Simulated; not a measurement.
Saddle height: PBE against PBE0 for 6 period-4 main-group species (kcal/mol; each level at its own relaxed geometries; where no basis is named, def2-TZVP; DFT functionals carry a dispersion term only where D3 is named).

```tsv
species	quantity	PBE	PBE0	PBE − PBE0
digermane (SMILES [GeH3][GeH3]), singlet	D3h saddle (eclipsed; mode on H atoms) above the D3d minimum	0.6	0.7	0.0
GeCl3(OH), singlet	Cs saddle (tetrahedral; mode on H atoms) above the Cs minimum	0.2	0.2	0.0
GeHCl3, singlet	C2v saddle (square planar, trans Cl/Cl, Cl/H; mode on H atoms) above the C3v minimum	47.3	52.6	-5.3
trigermane (SMILES [GeH3][GeH2][GeH3]), singlet	Cs saddle (mode on H atoms) above the C2v minimum	0.6	0.6	0.0
GeCl4, singlet	D4h saddle (square planar; mode on Cl atoms) above the Td minimum	47.3	53.0	-5.8
GeF2(OH)2, singlet	C2v saddle (tetrahedral; mode on H atoms) above the C2 minimum	0.1	0.1	0.0
```

Over these rows PBE lies clearly below PBE0 in 2 (the square-planar saddles); in the other 4 the difference rounds to 0.0. Mean signed difference -1.86 kcal/mol (median -0.05), mean absolute 1.87 kcal/mol. Range: -5.8 (GeCl4, singlet) to 0.0; nearest: digermane (SMILES [GeH3][GeH3]), singlet; GeCl3(OH), singlet; trigermane (SMILES [GeH3][GeH2][GeH3]), singlet; GeF2(OH)2, singlet.

Energies are electronic, between relaxed structures, without zero-point terms. PBE0 is itself an approximate functional, so these are differences between two approximations. How the rows were picked: each rests on the lowest structure that PBE0 found for a species, and only if it has the bonds drawn (isomer and cluster sets apart). 7 such values of this class stand on points that pass the checks (modes over 15 cm⁻¹, clear bonding, no singlet with degenerate open orbitals and, where defined, T1 under 0.022 for singlets or 0.03 for open shells and <S²> within 0.1 of the pure value); species with a large T1 in CCSD(T) are not taken. For 6 of them PBE reaches like points (same bonds, angles within 12°, torsions within 30°, angle sums at three-coordinate atoms within 8°) that pass too; the other 1 are left out, so the spread may be understated. All of them are shown. Differences are taken before rounding.
